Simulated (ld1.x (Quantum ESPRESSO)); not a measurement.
## nitrogen (N) TM: all-electron and pseudo phase curves

```json
{"Element": "nitrogen", "Generator": "ld1.x (Quantum ESPRESSO) 7.5", "Type": "norm-conserving Troullier–Martins (Kleinman–Bylander form)", "Functional": "LDA (PZ)", "Relativity": "non-relativistic", "Frozen core": "[He]", "Valence charge": "5", "Reference configuration": "2s2 2p3", "Partial waves": "2p (bound): rc 2.25 bohr; 3d channel at 0.05 Ry: rc 1.70 bohr; 2s (bound): rc 0.65 bohr", "Local potential": "the s channel", "Core correction": "none"}
```

The phase is arctan(r·u′/u) with u = r·R(r), unwrapped; energies in Ry, scanned from -3 to 5 Ry. A pole is an energy at which the radial function vanishes at the test radius. The pseudo phase is shifted by a multiple of π to meet the all-electron one at the reference energy, and phase errors are pseudo minus all-electron; the curves can meet again beyond the range given. Levels narrower than the energy grid can be missing from the lists of poles.

| channel | radius (bohr) | reference energy (Ry) | poles, all-electron | poles, pseudo | unbroken range about the reference energy with phases within 0.05 rad | phase error 1 Ry above the reference energy (rad) |
| --- | --- | --- | --- | --- | --- | --- |
| s | 2.45 | -1.35 | -1.08 | -1.08, 4.92 | the whole range | -0.000 |
| p | 2.45 | -0.53 | -0.19, 4.93 | -0.19 | below 1.2 | +0.011 |
| d | 2.45 | 0.05 | 3.59 | 3.60 | the whole range | +0.000 |

Phases in the s channel:

| E (Ry) | all-electron | pseudo |
| --- | --- | --- |
| -3.00 | 1.290 | 1.290 |
| -2.76 | 1.268 | 1.268 |
| -2.52 | 1.238 | 1.238 |
| -2.28 | 1.193 | 1.193 |
| -2.04 | 1.115 | 1.115 |
| -1.80 | 0.932 | 0.932 |
| -1.56 | 0.135 | 0.135 |
| -1.32 | -1.261 | -1.261 |
| -1.08 | -1.571 | -1.571 |
| -0.84 | -1.684 | -1.685 |
| -0.60 | -1.752 | -1.752 |
| -0.36 | -1.804 | -1.805 |
| -0.12 | -1.853 | -1.854 |
| 0.12 | -1.905 | -1.906 |
| 0.36 | -1.966 | -1.967 |
| 0.60 | -2.043 | -2.046 |
| 0.84 | -2.148 | -2.153 |
| 1.08 | -2.305 | -2.313 |
| 1.32 | -2.551 | -2.567 |
| 1.56 | -2.936 | -2.963 |
| 1.80 | -3.420 | -3.453 |
| 2.04 | -3.832 | -3.859 |
| 2.28 | -4.101 | -4.121 |
| 2.52 | -4.269 | -4.284 |
| 2.76 | -4.380 | -4.391 |
| 3.00 | -4.457 | -4.466 |
| 3.24 | -4.514 | -4.522 |
| 3.48 | -4.558 | -4.565 |
| 3.72 | -4.593 | -4.600 |
| 3.96 | -4.622 | -4.628 |
| 4.20 | -4.646 | -4.653 |
| 4.44 | -4.668 | -4.675 |
| 4.68 | -4.687 | -4.694 |
| 4.92 | -4.705 | -4.712 |

Cost: the calculation behind this took 1.7 s on one thread (processor not recorded).
